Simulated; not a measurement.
Series HfX4: PBE0-D4/def2-SVP single points on relaxed structures, gas phase. Core potentials for Hf, no spin–orbit coupling. Binding counts from free atoms in the multiplicity of their measured ground term, without zero-point energy. Singlets are spin-restricted. Names give formal oxidation states. The structures are stationary points that may keep the symmetry of their start.

```
             species  atoms    state            geometry  HOMO (eV)  LUMO (eV)  gap (eV)  binding per atom (eV)  point group (within 0.1 Å)
                HfH4      5  singlet  B3LYP-D4/def2-TZVP      -8.39      -2.06      6.33                   2.43                          Td
                HfF4      5  singlet    PBE0-D4/def2-SVP     -12.04      -0.85     11.20                   5.41                          Td
               HfCl4      5  singlet     PBE-D4/def2-SVP      -9.74      -2.29      7.45                   4.17                          Td
    Hf(OH)4 (HfO4H4)      9  singlet    PBE0-D4/def2-SVP      -8.21       0.37      8.58                   4.47                          Td
Hf(vinyl)4 (C8H12Hf)     21  singlet    PBE0-D4/def2-SVP      -7.41      -0.96      6.45                   4.43                           –
```

The gap (eV) runs from 6.33 (HfH4) to 11.20 (HfF4).

Timing: 15 of the runs behind this (inputs of 5 to 21 atoms) took 0.35 s to 2.1 min of wall time each (median 2.9 s), on 2 to 4 threads of various AMD EPYC and Arm Neoverse processors. The hosts were shared with other jobs. The program was a development build.
